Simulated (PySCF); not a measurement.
Unknown compound

Molecular formula: C2H10OSi4. Simulated spectra:

1H NMR (400 MHz, computed): δ 13.08 (d, 1H), 5.07 (m, 1H), 4.87 (m, 1H), 4.15 (m, 2H), 4.14 (m, 2H), 0.44 (d, 3H).

13C{1H} NMR (computed): δ 259.8 (CH), -3.3 (CH3).

- GFN2-xTB geometry
- σ from GIAO-PBE0/pcSseg-1
- run in PySCF 2.14
- isolated molecule, single conformer, non-relativistic, equivalent nuclei averaged

Scale: TMS for 1H (σref 31.72), 13C (σref 186.93) (reference shieldings calculated alike).

Question: Which of these isomers gave the spectra?
A. O=CC[SiH]1[SiH2][SiH2][SiH2]1
B. C#C[Si@@H](O)[SiH]([SiH3])[SiH3]
C. C#C[Si]([SiH3])([SiH3])[SiH2]O
D. [SiH3]C#C[SiH2][SiH2]O[SiH3]
E. C[Si@H]1[SiH2][Si@H](C=O)[SiH2]1

Answer: E. 

- The formula gives 2 degrees of unsaturation (1 ring in the answer).
- 2 carbon signals for 2 carbons: no two carbons are equivalent.
- Carbon types of the structure: 1 × CH, 1 × CH3, leaving 6 H on heteroatoms.
- δC 259.8: carbonyl carbon.
- δC -3.3: methyl carbon bonded to Si; an electropositive neighbour leaves it electron-rich and shielded.
- δH 13.08: hydrogen on a carbonyl carbon.
- δH 4.15, 4.14: hydrogen on a silicon bonded to 2 Si, in a 4-membered ring.
- δH 0.44: hydrogen on a methyl carbon bonded to Si; an electropositive neighbour shields it, as in TMS itself.

The others: C#C[Si]([SiH3])([SiH3])[SiH2]O would give 3 signals for carbon-bound and other non-exchanging H, not 6; C#C[Si@@H](O)[SiH]([SiH3])[SiH3] would give 5 signals for carbon-bound and other non-exchanging H, not 6; O=CC[SiH]1[SiH2][SiH2][SiH2]1 would give 7 signals for carbon-bound and other non-exchanging H, not 6; [SiH3]C#C[SiH2][SiH2]O[SiH3] would give 4 signals for carbon-bound and other non-exchanging H, not 6.

Shifts are as computed. Against solution values, carbons near 30 ppm lie about +3 ppm off and those near 130 ppm about +5 ppm. Of 1309 compounds with measured shifts, 239 miss one by over three times the rms of a fit or turn the order of signals round; such compounds aren't used in these exercises. Multiplicities follow the n + 1 count of equivalent neighbours, as no J values were calculated; m marks all less simple cases, F and P coupling included.

Cost: 5 timed runs behind this (PBE0/pcSseg-1 NMR shielding; inputs of 17 atoms) took 37 to 65 s of wall time each (median 49 s), on one thread of Arm Neoverse N1 or Arm Neoverse V1. The hosts were shared with other jobs.
